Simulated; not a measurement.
All-electron atom: neutral rutherfordium in [Rn] 5f14 6d2 7s2.

Method: scalar-relativistic Kohn-Sham, PBEsol, spin-polarised, spherical densities, finite nucleus; open shells are filled with parallel spins first (spin-orbit coupling, left out, can overturn this in heavy ions); Fermi nuclear charge, rms radius 5.95 fm (estimated from 0.836 A^(1/3) + 0.57 fm); hard spherical wall at 20 bohr; computed with a radial shooting solver on a logarithmic mesh with Libxc functionals.

Energy parts (eV):
part                       energy
total                 -1046337.36
kinetic                1308453.31
electron-nucleus      -2720732.39
Hartree                 381833.16
exchange-correlation    -15891.44

Orbitals (lengths in bohr, moments of r in powers of bohr):
orbital,occ.,eigenvalue (eV),<r>,<1/r>
1s down,1,-157596.4,0.01124,156.2
1s up,1,-157596.3,0.01124,156.2
2s up,1,-30969.67,0.04713,36.91
2s down,1,-30969.64,0.04713,36.91
2p up,3,-24408.75,0.04577,28.35
2p down,3,-24408.73,0.04577,28.35
3s up,1,-8115.355,0.1222,13.39
3s down,1,-8115.352,0.1222,13.39
3p up,3,-6342.323,0.1295,11.04
3p down,3,-6342.319,0.1295,11.04
3d up,5,-5089.001,0.1187,10.07
3d down,5,-5088.989,0.1187,10.07
4s up,1,-2210.922,0.2616,5.874
4s down,1,-2210.906,0.2616,5.874
4p up,3,-1634.968,0.2876,4.962
4p down,3,-1634.953,0.2876,4.962
4d up,5,-1157.381,0.2970,4.466
4d down,5,-1157.363,0.2970,4.466
4f up,7,-686.9454,0.2851,4.123
4f down,7,-686.9298,0.2851,4.123
5s up,1,-523.5037,0.5251,2.746
5s down,1,-523.4678,0.5252,2.746
5p up,3,-336.2082,0.5997,2.304
5p down,3,-336.1809,0.5997,2.304
5d up,5,-169.2609,0.6881,1.943
5d down,5,-169.2347,0.6880,1.943
6s up,1,-77.2019,1.143,1.170
6s down,1,-76.9244,1.140,1.174
6p up,3,-33.6285,1.464,0.8852
6p down,3,-33.0039,1.456,0.8910
5f up,7,-17.4206,0.9448,1.404
5f down,7,-17.2589,0.9396,1.409
7s up,1,-6.2289,3.239,0.3864
7s down,1,-5.2437,3.326,0.3770
6d up,2,-2.5371,2.781,0.4726
6d down,0,-1.5538,2.916,0.4608
7p up,0,-1.3300,5.250,0.2381
7p down,0,-0.8112,5.702,0.2192
7d up,0,0.7263,11.49,0.1030
6f up,0,1.3597,12.80,0.08317

The highest occupied level is 6d up at -2.537 eV. The spin density at the nucleus is -1.67 e/bohr^3 (1s 0.03, 2s -1.22, 3s 0.54, 4s 0.49, 5s 0.70, 6s -33.49, 7s 31.29). Summed over all electrons, <r^2> = 87.62 bohr^2, which gives a Langevin (diamagnetic) susceptibility term of -69.4 x 10^-6 cm^3/mol. Spin moment in Bohr magnetons: 2. The pressure on the wall is 3.91e-07 GPa. The electron density at the nucleus is 1.948e+07 e/bohr^3 (large components only). The density falls to 0.001 e/bohr^3 at r = 4.96 bohr.

Run time: the run behind this took 0.43 s on one thread (processor not recorded).
